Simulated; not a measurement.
A set of 12 reactions (hydrogenolysis), with CCSD(T)/CBS values in kJ/mol:

```
                                                        reaction      ΔE
                 `CN/C=C/C(=O)C(C)C` + H₂ → `CC(C)C=O` + `C=CNC`    -4.7
          `O[SiH2][AlH][SnH3]` + H₂ → `O[SiH2][AlH2]` + `[SnH4]`    35.0
                       `F/C=C/C(F)(F)F` + H₂ → `C=CF` + `FC(F)F`   -46.5
              `N[CH2][Zn][AsH2]` + H₂ → `N[CH2][ZnH]` + `[AsH3]`    60.1
                       `CC(C)[SiH2]O` + H₂ → `CC(C)[SiH3]` + H₂O    68.5
                             `O=C(O)CCO` + H₂ → `CCC(=O)O` + H₂O  -110.3
         `CC(=O)CC(=O)C(F)(F)F` + H₂ → `O=CCC(=O)C(F)(F)F` + CH₄   -33.5
                               `CCS(C)=O` + H₂ → `CS(C)=O` + CH₄   -66.4
                             `C[Si]C(C)C` + H₂ → `CC[Si]C` + CH₄   -70.8
                               `CC1(I)CO1` + H₂ → `IC1CO1` + CH₄   -43.1
                            `C[Si]C(C)C` + H₂ → `C[SiH]` + `CCC`   -29.6
`[CH3][Sn]([NH2])([OH])[F]` + H₂ → `[CH3][SnH]([NH2])[OH]` + H–F    59.4
```

Gas-phase electronic energies from the program, PBE0-D4/def2-TZVP geometries. CCSD(T)/CBS adds triple-zeta CCSD(T) − MP2 to the extrapolated MP2 energy (def2 sets, frozen cores). This one scheme is used for every species. Double bonds are as drawn, so ΔE can hold a change between cis and trans. Functionals use def2-TZVPP. B3LYP here is the variant with VWN-RPA as its local correlation; programs differ in this. def2 core potentials past Kr. For As, I, Sn outer-core shells are correlated without core-valence functions, which leaves a few kJ/mol of doubt a bond. Scalar relativity is left out up to krypton. One conformer a species, not always the lowest.

Q: Give the mean, mean absolute and largest difference (level minus CCSD(T)/CBS, kJ/mol) for: ωB97X-V, ωB97M-V, B2PLYP, PBE, r2SCAN, PBE0, B3LYP, SCS-MP2/def2-TZVPP, CCSD/def2-TZVPP, CCSD(T)/def2-TZVPP, HF/def2-QZVPP, SCS-MP2/def2-QZVPP, HF/CBS(def2), CCSD/CBS(def2). (An estimate is asked.)

A: The calculation gave: 
| level | mean | mean absolute | largest |
| --- | --- | --- | --- |
| ωB97X-V | -2.0 | 5.0 | -13.9 |
| ωB97M-V | -1.5 | 3.9 | -11.4 |
| B2PLYP | -5.8 | 6.9 | -12.4 |
| PBE | -2.7 | 5.0 | -8.3 |
| r2SCAN | 1.4 | 5.1 | 12.0 |
| PBE0 | -6.2 | 6.3 | -11.7 |
| B3LYP | -10.6 | 11.5 | -22.8 |
| SCS-MP2/def2-TZVPP | -2.8 | 3.8 | -12.4 |
| CCSD/def2-TZVPP | -7.8 | 7.8 | -15.7 |
| CCSD(T)/def2-TZVPP | -2.8 | 3.4 | -11.7 |
| HF/def2-QZVPP | -22.4 | 22.4 | -45.5 |
| SCS-MP2/def2-QZVPP | -1.4 | 2.6 | -7.7 |
| HF/CBS(def2) | -22.4 | 22.4 | -45.4 |
| CCSD/CBS(def2) | -5.0 | 5.0 | -9.5 |

The largest T1 diagnostic in the set is 0.015, for `CS(C)=O` (customary mark 0.02).

CCSD(T)/CBS is a level of theory with its own doubt, and the functionals carry their triple-zeta basis error, so these figures describe this set and don't rank the functionals.

Wall-clock times of runs on species here (2 to 22 atoms): PBE0-D4/def2-TZVPP single point (32 runs), 0.05 to 11 s each on 2 to 4 threads, plus one NVIDIA H100 GPU for 3 of the runs; B97M-V/def2-TZVPP single point (29 runs), 0.15 to 14 s each on 2 to 4 threads, plus one NVIDIA H100 GPU for 3 of the runs; MP2/def2-QZVPP single point (22 runs), 2.9 to 44 s each on 2 to 4 threads, plus one NVIDIA H100 GPU for 4 of the runs; PBE0-D4/def2-TZVP vibrational analysis (28 runs), 0.15 s to 4.3 min each on 2 to 4 threads, plus one NVIDIA H100 GPU for 3 of the runs. They ran on various AMD EPYC, Arm Neoverse and Intel Xeon processors (where recorded). Some hosts and some GPUs were shared, and the program was a development build.
